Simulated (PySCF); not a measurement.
C$_{3}$H$_{7}$AlCl$_{2}$, singlet, geometry from GFN2-xTB (such geometries of metal compounds can be far from the true shape); B3LYP/6-31G, IEF-PCM(dichloromethane) in PySCF.

The PySCF input:
```python
from pyscf import gto, scf, dft, solvent

mol = gto.M(
    atom='''
Al    0.074185    0.382495    0.077455
Cl    1.812452    1.172591   -0.629824
Cl   -0.792313    1.261203    1.697299
C    -0.796180   -1.207801   -0.829407
C    -1.588180   -2.059165    0.171598
C     0.233722   -2.050639   -1.592057
H    -1.519618   -0.837385   -1.573015
H    -2.148933   -2.839054   -0.344706
H    -0.920280   -2.536750    0.886894
H    -2.292987   -1.442062    0.727767
H     0.804695   -1.429139   -2.280910
H    -0.259831   -2.835083   -2.166789
H     0.934022   -2.521820   -0.904033
''',
    basis='6-31g',
    charge=0,
    spin=0,
    verbose=4,
)

mf = dft.RKS(mol)
mf.xc = 'b3lyp'
mf = mf.PCM()
mf.with_solvent.method = 'IEF-PCM'
mf.with_solvent.eps = 8.93
mf.with_solvent.vdw_scale = 1.0
mf.kernel()
```

Output, abridged:

```
PySCF version 2.14.0

[INPUT] verbose = 4
[INPUT] num. atoms = 13
[INPUT] num. electrons = 72
[INPUT] charge = 0
[INPUT] spin (= nelec alpha-beta = 2S) = 0
[INPUT] symmetry False subgroup None
[INPUT] Mole.unit = angstrom
[INPUT] Symbol           X                Y                Z      unit          X                Y                Z       unit  Magmom
[INPUT]  1 Al     0.074185000000   0.382495000000   0.077455000000 AA    0.140189332551   0.722810794016   0.146368736978 Bohr   0.0
[INPUT]  2 Cl     1.812452000000   1.172591000000  -0.629824000000 AA    3.425037893920   2.215875846130  -1.190194866678 Bohr   0.0
[INPUT]  3 Cl    -0.792313000000   1.261203000000   1.697299000000 AA   -1.497254574933   2.383328257480   3.207430261498 Bohr   0.0
[INPUT]  4 C     -0.796180000000  -1.207801000000  -0.829407000000 AA   -1.504562145856  -2.282413102976  -1.567352075797 Bohr   0.0
[INPUT]  5 C     -1.588180000000  -2.059165000000   0.171598000000 AA   -3.001225236512  -3.891257895290   0.324273223523 Bohr   0.0
[INPUT]  6 C      0.233722000000  -2.050639000000  -1.592057000000 AA    0.441670569286  -3.875146090352  -3.008551704697 Bohr   0.0
[INPUT]  7 H     -1.519618000000  -0.837385000000  -1.573015000000 AA   -2.871661833959  -1.582428310819  -2.972567539833 Bohr   0.0
[INPUT]  8 H     -2.148933000000  -2.839054000000  -0.344706000000 AA   -4.060894830040  -5.365034512851  -0.651399933494 Bohr   0.0
[INPUT]  9 H     -0.920280000000  -2.536750000000   0.886894000000 AA   -1.739077157915  -4.793762746490   1.675986761520 Bohr   0.0
[INPUT] 10 H     -2.292987000000  -1.442062000000   0.727767000000 AA   -4.333117437188  -2.725102234643   1.375280312496 Bohr   0.0
[INPUT] 11 H      0.804695000000  -1.429139000000  -2.280910000000 AA    1.520653163807  -2.700681303935  -4.310295214782 Bohr   0.0
[INPUT] 12 H     -0.259831000000  -2.835083000000  -2.166789000000 AA   -0.491009428672  -5.357530410410  -4.094637779720 Bohr   0.0
[INPUT] 13 H      0.934022000000  -2.521820000000  -0.904033000000 AA    1.765045774319  -4.765549135451  -1.708374777569 Bohr   0.0

nuclear repulsion = 408.234111064189
number of shells = 50
number of NR pGTOs = 232
number of NR cGTOs = 80
basis = 6-31g
ecp = {}

******** <class 'pyscf.solvent._attach_solvent.PCMRKS'> ********
method = PCMRKS
initial guess = minao
damping factor = 0
level_shift factor = 0
DIIS = <class 'pyscf.scf.diis.CDIIS'>
diis_start_cycle = 1
diis_space = 8
diis_damp = 0
SCF conv_tol = 1e-09
SCF conv_tol_grad = None
SCF max_cycles = 50
direct_scf = True
direct_scf_tol = 1e-13
XC library pyscf.dft.libxc version 7.1.2
    S. Lehtola, C. Steigemann, M. J. T. Oliveira, and M. A. L. Marques,  SoftwareX 7, 1–5 (2018)
XC functionals = b3lyp
    P. J. Stephens, F. J. Devlin, C. F. Chabalowski, and M. J. Frisch,  J. Phys. Chem. 98, 11623 (1994)
radial grids:
    Treutler-Ahlrichs [JCP 102, 346 (1995); DOI:10.1063/1.469408] (M4) radial grids

becke partition: Becke, JCP 88, 2547 (1988); DOI:10.1063/1.454033
pruning grids: <function nwchem_prune>
grids dens level: 3
symmetrized grids: False
atomic radii adjust function: <function treutler_atomic_radii_adjust>
small_rho_cutoff = 0
******** <class 'pyscf.solvent.pcm.PCM'> (In testing) ********

WARN: PCM is an experimental feature. It is still in testing.
Features and APIs may be changed in the future.

lebedev_order = 29 (302 grids per sphere)
eps = 8.93
frozen = False
Set gradient conv threshold to 3.16228e-05
Initial guess from minao.
tot grids = 167952
PCM E_diel = -0.00349971491241957
Solvent Energy = -0.00349971491241957
init E= -1281.81123467309
  HOMO = -0.278592463275526  LUMO = -0.03088570396287  gap/eV = 6.74044
PCM E_diel = -0.0423583033699016
Solvent Energy = -0.0423583033699016
cycle= 1 E= -1281.35030278724  delta_E= 0.461  |g|= 0.509  |ddm|= 3.18
  HOMO = -0.212981604795051  LUMO = -0.00896782171353205  gap/eV = 5.55150
PCM E_diel = -0.0209790394620683
Solvent Energy = -0.0209790394620683
cycle= 2 E= -1281.33912343487  delta_E= 0.0112  |g|= 0.564  |ddm|= 1.42
  HOMO = -0.261395121793744  LUMO = -0.0130334268012611  gap/eV = 6.75827
PCM E_diel = -0.0260414450393117
Solvent Energy = -0.0260414450393117
cycle= 3 E= -1281.43215794842  delta_E= -0.093  |g|= 0.0487  |ddm|= 0.698
  HOMO = -0.255340491439434  LUMO = -0.0111776698850772  gap/eV = 6.64401
PCM E_diel = -0.0275928229197481
Solvent Energy = -0.0275928229197481
cycle= 4 E= -1281.43280637019  delta_E= -0.000648  |g|= 0.0155  |ddm|= 0.0826
  HOMO = -0.256227785362963  LUMO = -0.0104512850285738  gap/eV = 6.68792
PCM E_diel = -0.0275227276455134
Solvent Energy = -0.0275227276455134
cycle= 5 E= -1281.43287246324  delta_E= -6.61e-05  |g|= 0.00294  |ddm|= 0.02
  HOMO = -0.256276415902686  LUMO = -0.0105693406008207  gap/eV = 6.68603
PCM E_diel = -0.0274638249782786
Solvent Energy = -0.0274638249782786
cycle= 6 E= -1281.43287467419  delta_E= -2.21e-06  |g|= 0.00089  |ddm|= 0.00389
  HOMO = -0.256348974559426  LUMO = -0.0106292649412538  gap/eV = 6.68637
PCM E_diel = -0.0274602038430953
Solvent Energy = -0.0274602038430953
cycle= 7 E= -1281.43287488892  delta_E= -2.15e-07  |g|= 5.46e-05  |ddm|= 0.00114
  HOMO = -0.256341772059886  LUMO = -0.0106200317555669  gap/eV = 6.68643
PCM E_diel = -0.027461530594662
Solvent Energy = -0.027461530594662
cycle= 8 E= -1281.43287488998  delta_E= -1.06e-09  |g|= 4.32e-06  |ddm|= 0.000119
  HOMO = -0.256341876206616  LUMO = -0.0106200288194724  gap/eV = 6.68643
PCM E_diel = -0.0274614856292153
Solvent Energy = -0.0274614856292153
cycle= 9 E= -1281.43287488998  delta_E= -4.32e-12  |g|= 8.43e-07  |ddm|= 1.31e-05
  HOMO = -0.256341815003015  LUMO = -0.0106199638126161  gap/eV = 6.68643
PCM E_diel = -0.0274615013717655
Solvent Energy = -0.0274615013717655
Extra cycle  E= -1281.43287488999  delta_E= -8.41e-12  |g|= 8.66e-07  |ddm|= 1.94e-06
converged SCF energy = -1281.43287488999
```
